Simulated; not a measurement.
C$_{2}$H$_{7}$BSSi, SMILES `[SiH3]B1CSC1`. Charge 0, multiplicity 1.

| atom | x (Å) | y (Å) | z (Å) |
| --- | --- | --- | --- |
| Si1 | -0.166 | -1.706 | -0.863 |
| B2 | 0.000 | 0.100 | 0.028 |
| C3 | 0.602 | 0.477 | 1.436 |
| S4 | 0.219 | 2.238 | 1.126 |
| C5 | -0.416 | 1.544 | -0.441 |
| H6 | -0.997 | -2.607 | -0.012 |
| H7 | -0.782 | -1.645 | -2.216 |
| H8 | 1.183 | -2.330 | -0.991 |
| H9 | 0.078 | 0.054 | 2.299 |
| H10 | 1.669 | 0.270 | 1.562 |
| H11 | 0.099 | 1.912 | -1.334 |
| H12 | -1.489 | 1.695 | -0.594 |

Problem. What are the harmonic wavenumbers in cm⁻¹ at PBE0-D4/def2-TZVP (finite differences of forces, unscaled)? (An estimate is asked.)

Solution. Computed: 40i, 31i, 156, 251, 329, 476, 520, 548, 590, 728, 775, 829, 875, 927, 942, 974, 979, 1000, 1011, 1158, 1197, 1385, 1406, 2199, 2203, 2217, 3049, 3054, 3092, 3096.

Wall-clock times of runs on this molecule (12 atoms): PBE0-D4/def2-TZVP relaxation, 23 s; PBE0-D4/def2-TZVP vibrational analysis, 6.8 min. They ran on 4 threads of Arm Neoverse V1 (where recorded). Some hosts were shared, so the times are rough. The program was a development build.
